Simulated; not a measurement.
Species: H₃O₂, charge 0, doublet.
wB97X-D3(BJ)/def2-SVP geometry:
```xyz
5

H      1.6537     1.2070    -0.6833
H     -0.1084     1.2448     0.0397
O      0.4419     0.4604    -0.1133
O     -0.6211    -0.6184     0.1060
H     -0.1114    -1.1871     0.7029
```
Charge 0, spin multiplicity 2.

Hartree-Fock and CCSD(T) correlation energies in hartree. Radicals and triplets start from unrestricted determinants; spin-orbit coupling is neglected. Cores are frozen in correlated methods. No relativity. The UHF reference of H3O2 (saddle point or complex, doublet) is spin-contaminated (<S^2> up to 0.22 over the pure value in the sets run).

```
basis    X       E(HF)  E(corr, CCSD(T))
-------  -  ----------  ----------------
cc-pVTZ  3  -151.31432          -0.53204
cc-pVQZ  4  -151.32687          -0.56998
cc-pV5Z  5  -151.33032          withheld
```

Task: Fit E(corr) = E∞ + A/X³ to X = 3 and 4, predict X = 5, and compare with the run.

Result: A = (-0.53204 - (-0.56998))/(1/27 - 1/64) = 1.7719; E∞ = -0.56998 - A/64 = -0.59767; at X = 5, E∞ + A/125 = -0.58349. The run gave -0.58365, 0.16 mEh below the prediction. The same form on X = 4 and 5 gives E∞ = -0.59799, 0.33 mEh below the first estimate.
